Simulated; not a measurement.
# Molecular dynamics of CH$_{5}$BO$_{2}$

Input:

```yaml
crystal:
  periodic: [false, false, false]
  atoms:
    - { symbol: B, position_ang: [-0.055506, -0.201214, -0.117188] }
    - { symbol: O, position_ang: [0.108618, -0.238765, 1.256657] }
    - { symbol: H, position_ang: [-0.724984, -0.104246, 1.741569] }
    - { symbol: O, position_ang: [1.068654, -0.382265, -0.884629] }
    - { symbol: H, position_ang: [1.856707, -0.524422, -0.323846] }
    - { symbol: C, position_ang: [-1.456639, 0.019899, -0.828726] }
    - { symbol: H, position_ang: [-2.109399, -0.86931, -0.685812] }
    - { symbol: H, position_ang: [-2.008857, 0.885022, -0.402736] }
    - { symbol: H, position_ang: [-1.351193, 0.182001, -1.91879] }
basis:
  gaussian: { orbitals: def2-SVP }
hamiltonian:
  xc: blyp
  dispersion: d4
md:
  timestep: 0.5
  n_steps: 150
  ensemble: nvt_langevin
  temperature: 1000.0
  initial_velocities: maxwell_boltzmann
  seed: 12959
  friction: 0.05
```

Launched with:

```bash
$ dft run input.yaml --threads 1 --pin off --max-ram 2048MiB --backend cpu --events-out ev --progress --plain --runs-dir out
```

It starts from a relaxed structure.

Output, in part (step lines, the closing report, with atoms numbered from 0):

```
md step     0: t =     0.00 fs  T =   888.9 K  F+E_penalty+E_count = -5886.10129274 eV  E_kin = 1.034080 eV  (27 SCF iters)
[... lines left out ...]
Total energy: -5884.71224702 eV, -216.2591862766 hartree
Atom 0 at    -0.117025    -0.211254    -0.134362 Å, force    -4.273118    -1.141238     1.090635 eV/Å
Atom 1 at    -0.033491    -0.144934     1.302230 Å, force    -0.901170     1.134102    -0.457208 eV/Å
Atom 2 at    -0.699005     0.350705     1.873670 Å, force     0.621942    -0.908056    -1.240182 eV/Å
Atom 3 at     1.043264    -0.289428    -0.738637 Å, force     3.218211     1.310765     0.258157 eV/Å
Atom 4 at     1.686364     0.116918    -0.036581 Å, force    -0.737791    -1.116363    -1.489460 eV/Å
Atom 5 at    -1.604114    -0.573734    -1.058783 Å, force    -0.155838     3.510346     3.810419 eV/Å
Atom 6 at    -2.025037    -1.452649    -0.586086 Å, force    -0.230948    -0.936392     0.156042 eV/Å
Atom 7 at    -2.509979     0.306832    -0.673895 Å, force     2.369344    -2.050949    -1.413202 eV/Å
Atom 8 at    -1.535254    -0.682753    -2.132544 Å, force     0.089367     0.197785    -0.715201 eV/Å
Dipole moment:    -0.033346     0.267826     0.308308 e Å
```

The steps, from the saved trajectory:

| time (fs) | T (K) | potential energy less start (eV) |
| --- | --- | --- |
| 0.0 | 889 | 0.000 |
| 2.5 | 633 | 0.382 |
| 5.0 | 631 | 0.544 |
| 7.5 | 693 | 0.525 |
| 10.0 | 435 | 0.990 |
| 12.5 | 840 | 0.670 |
| 15.0 | 777 | 0.842 |
| 17.5 | 1058 | 0.489 |
| 20.0 | 873 | 0.908 |
| 22.5 | 1196 | 0.715 |
| 25.0 | 1103 | 1.145 |
| 27.5 | 718 | 1.126 |
| 30.0 | 468 | 1.344 |
| 32.5 | 880 | 1.079 |
| 35.0 | 654 | 1.173 |
| 37.5 | 999 | 0.903 |
| 40.0 | 1066 | 0.744 |
| 42.5 | 863 | 0.916 |
| 45.0 | 1214 | 0.807 |
| 47.5 | 1107 | 1.094 |
| 50.0 | 1337 | 1.093 |
| 52.5 | 1298 | 1.378 |
| 55.0 | 1263 | 1.573 |
| 57.5 | 1047 | 1.688 |
| 60.0 | 1538 | 1.117 |
| 62.5 | 1393 | 1.309 |
| 65.0 | 1215 | 1.412 |
| 67.5 | 1317 | 1.201 |
| 70.0 | 1253 | 1.330 |
| 72.5 | 1528 | 1.260 |
| 75.0 | 1149 | 1.389 |

The run went to its last step. The mean temperature of the second half is 22 % above the set value. A run of 0.075 ps of so small a system gives no equilibrium averages.

The same pairs are bonded in the first frame and the last. Pairs count as bonded within 1.25 times the sum of covalent radii (0.12 Å more for H–H).

Last frame:

```xyz
9
Properties=species:S:1:pos:R:3
B -0.117 -0.211 -0.134
O -0.034 -0.145 1.302
H -0.699 0.351 1.874
O 1.043 -0.289 -0.739
H 1.686 0.117 -0.037
C -1.604 -0.574 -1.059
H -2.025 -1.453 -0.586
H -2.510 0.307 -0.674
H -1.535 -0.683 -2.132
```

Run time: 3.5 min on 1 thread of AMD EPYC 7R43 64-Core Processor (Zen 3) (shared host), peak memory 0.15 GiB.
